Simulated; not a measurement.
Values are calculated unless marked as measured or tabulated.
The polonium ion Po56+, configuration [Ar] 3d10. Level of theory: Dirac Kohn-Sham, exchange-only PBE, spin-unpolarised, spherical densities, finite nucleus; Fermi nuclear charge, rms radius 5.5628 fm (a radial shooting solver on a logarithmic mesh with Libxc functionals).

Normalised radial functions P(r) = r R(r) (large component), r in bohr:

```
   r/bohr * 2p3/2, o 3p1/2, + 3d3/2 (the largest magnitude, 3.87, reaches the edge; | marks zero, & curves that meet)
0.0006681                             &
0.0007413                             &
0.0008291                             &
  0.00092                             &
 0.001029                             &
 0.001151                             &o
 0.001277                             &o
 0.001429                             &o
 0.001585                             &o
 0.001773                             &o
 0.001967                             &o
   0.0022                             &o
 0.002461                             +&
 0.002731                             +&
 0.003055                             +&
 0.003389                             +*o
 0.003791                             +*o
  0.00424                             + &
 0.004705                             + &
 0.005263                             + *o
 0.005839                             +  &
 0.006531                             +  &
 0.007306                             +   &
 0.008106                             +   o*
 0.009067                             +    &
  0.01006                             +    o*
  0.01125                             +     o*
  0.01249                             +      o *
  0.01397                             |+      o *
  0.01562                             |+      o   *
  0.01733                             |+       o   *
  0.01939                             |+        o    *
  0.02151                             | +       o      *
  0.02406                             | +        o       *
  0.02691                             |  +       o         *
  0.02986                             |  +        o          *
   0.0334                             |   +      o            *
  0.03706                             |    +     o              *
  0.04146                             |     +   o                *
    0.046                             |      +o                  *
  0.05145                             |     o  +                 *
  0.05755                             |   o     +               *
  0.06386                             |o          +            *
  0.07142                          o  |             +        *
  0.07925                       o     |              +     *
  0.08864                   o         |               + *
  0.09915                o            |              *  +
     0.11             o               |           *     +
   0.1231           o                 |        *         +
   0.1365          o                  |      *          +
   0.1527          o                  |   *            +
   0.1708           o                 |  *            +
   0.1895             o               | *           +
    0.212                o            |*          +
   0.2352                  o          *         +
   0.2631                     o       *      +
    0.292                        o    *    +
   0.3266                          o  *  +
   0.3653                           o * +
   0.4053                            o*+
   0.4533                             &+
    0.503                             &
   0.5626                             &
```

2p3/2: eigenvalue -16922.6 eV, 0 radial nodes, <r> = 0.0619 bohr, 90 % of the charge inside 0.100 bohr. 3p1/2: eigenvalue -6854.7 eV, 1 radial node at r = 0.0654 bohr, <r> = 0.155 bohr, 90 % of the charge inside 0.233 bohr. 3d3/2: eigenvalue -5835.4 eV, 0 radial nodes, <r> = 0.147 bohr, 90 % of the charge inside 0.227 bohr.

Time and hardware: the calculation behind this took 0.06 s (wall time) on one thread (processor not recorded).
